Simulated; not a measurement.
A set of 12 reactions (ligand exchange), with CCSD(T)/CBS values in kJ/mol:

| reaction | ΔE |
| --- | --- |
| `FBBF` + `OC(F)(F)F` → `FBOC(F)(F)F` + `BF` | -168.6 |
| `O[SiH2]O[SiH](O)O` + `N[Si](F)(F)F` → `O[SiH](O)N[Si](F)(F)F` + `O[SiH2]O` | 56.3 |
| `CBF` + `C[Si](C)(C)O` → `C[Si](C)(C)OBF` + CH₄ | -151.8 |
| `FC([SiH3])[SiH2]S` + H₂Te → `S[SiH2][TeH]` + `FC[SiH3]` | -70.6 |
| `[GeH3][CH]1BOB1` + `CO[SiH2]N` → `CO[SiH2][NH][GeH3]` + `B1CBO1` | 4.1 |
| `O[SiH](F)[SiH2][SiH3]` + `BN[SiH2]Cl` → `BN([SiH2][SiH3])[SiH2]Cl` + `O[SiH2]F` | -44.5 |
| `C[SiH](O)[SiH2]O` + NH₃ → `C[SiH](N)O` + `O[SiH3]` | -78.8 |
| `[BH2][GeH2][OH]` + `N=C(F)S` → `B/N=C(/F)S` + `[OH][GeH3]` | -120.5 |
| `[CH3][Zn][CH](F)S` + `S[Si](Cl)(Cl)Cl` → `[CH3][Zn][S][Si](Cl)(Cl)Cl` + `FCS` | -156.8 |
| `[SiH3]N[SiH2]Br` + `O[SiH3]` → `[SiH3]O[SiH2]Br` + `N[SiH3]` | -46.5 |
| `[SiH3][SiH](S)[AsH2]` + NH₃ → `N[AsH2]` + `[SiH3][SiH2]S` | 86.1 |
| `C[BH][ZnH]` + `[OH][GeH3]` → `[ZnH][O][GeH3]` + `BC` | -95.8 |

Computed with an electronic-structure code on PBE0-D4/def2-TZVP structures; ΔE is electronic, products minus reactants. CCSD(T)/CBS adds triple-zeta CCSD(T) − MP2 to the extrapolated MP2 energy (def2 sets, frozen cores). This one scheme is used for every species. Functionals use def2-TZVPP. B3LYP here is the variant with VWN-RPA as its local correlation; programs differ in this. Elements past krypton have def2 core potentials. For As, Br, Ge, Te outer-core shells are correlated without core-valence functions, which leaves a few kJ/mol of doubt a bond. Scalar relativity is left out up to krypton. Each species was taken in one conformer, which may not be the lowest. Close contacts that the SMILES don't draw, and that count in the energies: Cl···Zn 2.90 Å in `[CH3][Zn][S][Si](Cl)(Cl)Cl`.

(1) Give the mean, mean absolute and largest difference (level minus CCSD(T)/CBS, kJ/mol) for: r2SCAN-D4, PBE0-D4, ωB97X-V, B2PLYP, PBE, PBE0, B3LYP, HF/def2-TZVPP, MP2/def2-TZVPP, CCSD/def2-TZVPP, HF/def2-QZVPP, HF/CBS(def2), MP2/CBS(def2), CCSD/CBS(def2). (Estimate.)

The largest T1 diagnostic in the set is 0.016, for `[ZnH][O][GeH3]` (customary mark 0.02).

CCSD(T)/CBS is a level of theory with its own doubt, and the functionals carry their triple-zeta basis error, so these figures describe this set and don't rank the functionals.

Answers

(1) Computed: 
| level | mean | mean absolute | largest |
| --- | --- | --- | --- |
| r2SCAN-D4 | 0.9 | 4.1 | -13.2 |
| PBE0-D4 | 4.4 | 7.0 | 16.8 |
| ωB97X-V | 0.4 | 4.2 | -11.0 |
| B2PLYP | -2.1 | 4.8 | -13.3 |
| PBE | 7.9 | 11.9 | 31.7 |
| PBE0 | 4.8 | 7.8 | 23.6 |
| B3LYP | 0.1 | 7.1 | -16.9 |
| HF/def2-TZVPP | -9.7 | 11.2 | -26.3 |
| MP2/def2-TZVPP | -3.8 | 4.3 | -10.4 |
| CCSD/def2-TZVPP | -1.0 | 2.8 | -9.7 |
| HF/def2-QZVPP | -10.7 | 12.5 | -27.5 |
| HF/CBS(def2) | -10.8 | 12.7 | -27.7 |
| MP2/CBS(def2) | -3.5 | 5.0 | -9.5 |
| CCSD/CBS(def2) | -0.7 | 1.4 | -3.3 |

Wall times of runs on species here (3 to 17 atoms): PBE0-D4/def2-TZVPP single point (45 runs), 0.25 to 16 s each on 2 to 4 threads, plus one NVIDIA H100 GPU for 6 of the runs; r2SCAN-D4/def2-TZVPP single point (45 runs), 0.6 to 18 s each on 2 to 4 threads, plus one NVIDIA H100 GPU for 6 of the runs; MP2/def2-QZVPP single point (31 runs), 2.6 to 26 s each on 2 to 4 threads, plus one NVIDIA H100 GPU for 7 of the runs; CCSD(T)/def2-QZVPP single point (10 runs), 3 to 52 s each on 2 to 4 threads, plus one NVIDIA H100 GPU for 4 of the runs; PBE0-D4/def2-TZVP relaxation (45 runs), 0.85 s to 4.3 min each on 2 to 4 threads, plus one NVIDIA H100 GPU for 9 of the runs; PBE0-D4/def2-TZVP vibrational analysis (37 runs), 1.5 s to 4.2 min each on 2 to 4 threads, plus one NVIDIA H100 GPU for 4 of the runs. They ran on various AMD EPYC, Arm Neoverse and Intel Xeon processors (where recorded). Some hosts and some GPUs were shared, and the program was a development build.
